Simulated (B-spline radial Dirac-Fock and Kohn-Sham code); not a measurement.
**X-ray scattering factor of Sg⁶²⁺**

System: seaborgium as Sg⁶²⁺ in the configuration [Kr] 4d8 (predicted ground configuration).

These are calculated numbers from a radial atomic solver; the model is Dirac-Fock densities. f₀ is the Fourier transform of the spherical electron density, S the Waller-Hartree incoherent function, and s = sin θ/λ. The electron scattering factor follows from the Mott-Bethe formula f_e = 0.023934 Å⁻¹·(Z − f₀)/s².

```
s (Å⁻¹)      f₀       S  f_e (Å)
      0  44.000   0.000        –
   0.07  43.946   0.045  303.100
   0.09  43.912   0.075  183.460
    0.1  43.891   0.093  148.652
   0.12  43.843   0.133  103.310
   0.15  43.755   0.208   66.212
   0.17  43.686   0.266   51.607
   0.21  43.522   0.404   33.908
   0.24  43.377   0.525   26.021
   0.29  43.095   0.760   17.902
   0.34  42.764   1.035   13.093
   0.41  42.221   1.480    9.081
   0.48  41.591   1.989    6.691
   0.57  40.664   2.725    4.813
   0.67  39.499   3.630    3.546
    0.8  37.811   4.901    2.550
   0.95  35.688   6.441    1.865
   1.12  33.161   8.207    1.390
   1.33  30.026  10.331    1.028
   1.57  26.644  12.618    0.771
   1.86  23.081  15.171    0.574
    2.2  19.779  17.903    0.426
   2.61  16.930  20.837    0.313
```

f₀ starts at the number of electrons, 44, and has fallen to half at s ≈ 1.97 Å⁻¹. The sum of ⟨r²⟩ over the electrons is 1.485 bohr². For an ion f_e diverges as s goes to zero, because of the net charge.
